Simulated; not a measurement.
Removal energies from the seaborgium ion Sg2+, [Rn] 5f14 6d3 7s1, by Delta-SCF beside the eigenvalue of the level emptied. All-electron calculation, scalar-relativistic Kohn-Sham, LDA (Slater exchange, Perdew-Wang correlation), spin-polarised, spherical densities, finite nucleus; Fermi nuclear charge, rms radius of each element as measured or else 0.836 A^(1/3) + 0.57 fm. Program: a radial shooting solver on a logarithmic mesh with Libxc functionals. Open shells are filled with parallel spins first.

| removed from | final configuration | Delta-SCF (eV) | -eigenvalue (eV) |
|---|---|---|---|
| 6d | [Rn] 5f14 6d2 7s1 | 26.410 | 21.333 |
| 7s | [Rn] 5f14 6d3 | 26.902 | 22.945 |
| 5f | [Rn] 5f13 6d3 7s1 | 56.503 | 47.727 |
| 6p | [Hg] 5f14 6p5 6d3 7s1 | 64.172 | 57.755 |

Timing: 5 timed runs behind this needed 0.46 to 0.47 s of wall time each (median 0.46 s), on one thread (processor not recorded).
